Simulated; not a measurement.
Isolated molecules relaxed with PBE0-D4/def2-TZVP; ΔE leaves out vibrations. CCSD(T)/CBS is the MP2 limit (def2-TZVPP, def2-QZVPP) plus CCSD(T) − MP2 in def2-TZVPP, frozen cores. Functionals use def2-TZVPP. B3LYP here is the variant with VWN-RPA as its local correlation; programs differ in this. For Ga outer-core shells are correlated without core-valence functions, which leaves a few kJ/mol of doubt a bond. Scalar relativity is left out up to krypton. One conformer a species, not always the lowest.

`FCOB[SiH3]` + `[OH][GaH2]` → `[SiH3][O][GaH2]` + `BOCF`  (cleavage of the Si–B bond)

(1) Is it downhill or uphill in electronic energy at CCSD(T)/CBS, and by how much? (Best estimate.)

(2) What do these levels give: PBE0-D4, B3LYP-D4, B2PLYP, B3LYP, CCSD(T)/def2-SVP, MP2/CBS(def2)? (Best estimate.)

Largest T1 diagnostic among the species: 0.015.

Answers

(1) Computed: Downhill: ΔE = -1.30 eV.

(2) Computed: PBE0-D4 -1.16, B3LYP-D4 -1.31, B2PLYP -1.37, B3LYP -1.33, CCSD(T)/def2-SVP -1.22, MP2/CBS(def2) -1.40 eV.

From BLYP to BHLYP (50 % exact exchange), in def2-TZVPP and without D4, ΔE moves by −0.21 eV. Leaving LDA and LC-ωPBE aside and taking each functional with its dispersion term where it has one, the values, not all of them listed here, spread over 0.42 eV, from BHLYP-D4 to revPBE-D4. In def2-TZVPP, CCSD(T) changes the Hartree–Fock value by +0.33 eV (the triples alone add +0.04 eV) and MP2 changes it by +0.24 eV.

Wall-clock times of runs on species here (5 to 11 atoms): revPBE-D4/def2-TZVPP single point (4 runs), 1 to 1.7 s each; PBE0-D4/def2-TZVP vibrational analysis (4 runs), 48 s to 2.7 min each. They ran on 2 to 4 threads of various AMD EPYC and Arm Neoverse processors (where recorded). Some hosts were shared with other jobs. The program was a development build.
